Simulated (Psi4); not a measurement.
H6AlO2Si2 (SMILES [SiH3][O][Al+][O][SiH3]), charge +1, singlet, geometry from GFN2-xTB (such geometries of metal compounds can be far from the true shape); MP2/STO-3G (Psi4).

Starting point, a job that works:

Input for Psi4:
```
memory 2 GB

molecule {
1 1
Al    0.00000000   -0.00000000   -0.00000000
O    -1.35076414    0.16845009    0.86244077
Si   -2.81839043    0.35147375    1.79949611
H    -2.60943543   -0.64800399    2.84364877
H    -3.83169504    0.04015784    0.79492213
H    -2.71613638    1.74982381    2.20819395
O     1.35076414   -0.16845009   -0.86244077
Si    2.81839043   -0.35147375   -1.79949611
H     2.37190485   -1.27348421   -2.84037077
H     3.72579932   -0.89679443   -0.79346074
H     3.05956268    1.02830098   -2.21293335
}

set {
  basis sto-3g
}

energy('mp2')
print_variables()
```

It converges to -961.56580 Eh.

Edit:
```diff
-energy('mp2')
+Energy('mp2')
 print_variables()
```

### Question
Predict the outcome of the edited job.

### Answer
The driver's name is misspelt. The program stops before any SCF cycle: `NameError: name 'Energy' is not defined`.

Edit:
```diff
+H    -2.71613638    1.74982381    2.20819395
```

### Question
Predict the outcome of the edited job.

### Answer
The line of atom 6 was pasted twice. The program stops before any SCF cycle: `qcelemental.exceptions.ValidationError: Following atoms are too close: [(5, np.int64(6), np.float64(0.0))]`.

Edit:
```diff
   basis sto-3g
+  docc [32, 1]
 }
```

### Question
What happens when this is run?

### Answer
docc doesn't fit the electrons and irreps. The program stops before any SCF cycle: `Fatal Error: Input DOCC array has the wrong dimensions`.
